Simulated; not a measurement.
A set of 12 reactions (redistribution), with CCSD(T)/CBS values in kJ/mol:

```json
{"reaction": "`O=[C]([SiH3])[SnH3]` + `CO[SiH2]N` → `N[SiH2][O][SnH3]` + `CC(=O)[SiH3]`", "ΔE": "-148.9"}
{"reaction": "`C=C[Se]CO` + `CC[BH][AlH2]` → `C=C[Se]CC` + `OC[BH][AlH2]`", "ΔE": "2.5"}
{"reaction": "`CC#[C][GeH2][OH]` + `CO[SiH](O)[SiH3]` → `CO[SiH](O)[GeH2][OH]` + `CC#C[SiH3]`", "ΔE": "-32.9"}
{"reaction": "`NB(F)[SiH3]` + `CC1BN1` → `CB(F)[SiH3]` + `NC1BN1`", "ΔE": "144.5"}
{"reaction": "`CBOC=[Se]` + `C[SiH](F)CN` → `CB[SiH](C)F` + `NCOC=[Se]`", "ΔE": "167.8"}
{"reaction": "`FB[SiH3]` + `C[SiH2][SiH]1[CH2][AlH]1` → `[SiH3][SiH2][SiH]1[CH2][AlH]1` + `CBF`", "ΔE": "-54.7"}
{"reaction": "`CB(Cl)CBr` + `B[SiH2]CN` → `CB(Cl)CN` + `B[SiH2]CBr`", "ΔE": "-4.2"}
{"reaction": "`P[SiH2]CCl` + `C[Si](C)(Cl)Cl` → `C[Si](C)(P)Cl` + `ClC[SiH2]Cl`", "ΔE": "7.9"}
{"reaction": "`C=[CH][In]([Cl])[Cl]` + `N[Si](F)(Cl)Cl` → `[NH2][In]([Cl])[Cl]` + `C=C[Si](F)(Cl)Cl`", "ΔE": "44.7"}
{"reaction": "`[CH3][SnH]1[CH2][O]1` + `[NH2][AlH][Br]` → `[CH2]1[O][SnH2]1` + `[CH3][Al]([NH2])[Br]`", "ΔE": "-10.1"}
{"reaction": "`C[SiH2]F` + `[SiH3]C#[C][GeH3]` → `F[SiH2]C#[C][GeH3]` + `C[SiH3]`", "ΔE": "4.4"}
{"reaction": "`N[SiH](F)[SiH2]O` + `C[SiH2]/N=C/F` → `C[SiH](N)[SiH2]O` + `F/C=N/[SiH2]F`", "ΔE": "7.3"}
```

Calculated with an electronic-structure code (gas phase, PBE0-D4/def2-TZVP geometries, no zero-point term in ΔE). CCSD(T)/CBS adds triple-zeta CCSD(T) − MP2 to the extrapolated MP2 energy (def2 sets, frozen cores). This one scheme is used for every species. Double bonds are as drawn, so ΔE can hold a change between cis and trans. DFT in def2-TZVPP. B3LYP here is the variant with VWN-RPA as its local correlation; programs differ in this. Elements past krypton have def2 core potentials. For Br, Ge, In, Se, Sn outer-core shells are correlated without core-valence functions, which leaves a few kJ/mol of doubt a bond. Scalar relativity is left out up to krypton. One conformer a species, not always the lowest.

Q: Give the mean, mean absolute and largest difference (level minus CCSD(T)/CBS, kJ/mol) for: PBE-D4, r2SCAN-D4, B3LYP-D4, ωB97X-V, B2PLYP, PBE, B3LYP, CCSD/def2-TZVPP, CCSD(T)/def2-TZVPP, MP2/def2-QZVPP, SCS-MP2/def2-QZVPP, HF/CBS(def2), MP2/CBS(def2), CCSD/CBS(def2). (Estimate.)

A: Computed: 
```csv
level,mean,mean absolute,largest
PBE-D4,-1.7,6.2,20.5
r2SCAN-D4,-1.7,3.9,-11.9
B3LYP-D4,-0.5,3.5,14.0
ωB97X-V,-1.1,2.7,-10.3
B2PLYP,0.1,2.3,7.8
PBE,-1.4,6.3,21.9
B3LYP,-0.1,4.4,16.3
CCSD/def2-TZVPP,0.9,2.0,6.1
CCSD(T)/def2-TZVPP,0.8,2.1,6.0
MP2/def2-QZVPP,0.6,2.2,6.5
SCS-MP2/def2-QZVPP,0.8,1.8,-3.8
HF/CBS(def2),0.3,4.6,-9.4
MP2/CBS(def2),0.3,2.6,-7.3
CCSD/CBS(def2),0.0,0.8,1.8
```

The largest T1 diagnostic in the set is 0.019, for `[CH2]1[O][SnH2]1` (customary mark 0.02).

CCSD(T)/CBS is a level of theory with its own doubt, and the functionals carry their triple-zeta basis error, so these figures describe this set and don't rank the functionals.

Wall-clock times of runs on species here (6 to 14 atoms): PBE-D4/def2-TZVPP single point (48 runs), 0.75 to 8.5 s each on 2 to 4 threads, plus one NVIDIA H100 GPU for 2 of the runs; r2SCAN-D4/def2-TZVPP single point (48 runs), 1.4 to 13 s each on 2 to 4 threads, plus one NVIDIA H100 GPU for 2 of the runs; wB97X-V/def2-TZVPP single point (48 runs), 2.1 to 18 s each on 2 to 4 threads, plus one NVIDIA H100 GPU for 2 of the runs; CCSD(T)/def2-QZVPP single point (3 runs), 14 to 20 s each on one NVIDIA H100 GPU, with 2 threads; PBE0-D4/def2-TZVP relaxation (48 runs), 2.9 s to 2.5 min each on 2 to 4 threads, plus one NVIDIA H100 GPU for 3 of the runs; PBE0-D4/def2-TZVP vibrational analysis (31 runs), 18 s to 9 min each on 2 to 4 threads. They ran on various AMD EPYC, Arm Neoverse and Intel Xeon processors (where recorded). Some hosts and some GPUs were shared, so the times are rough. The program was a development build.
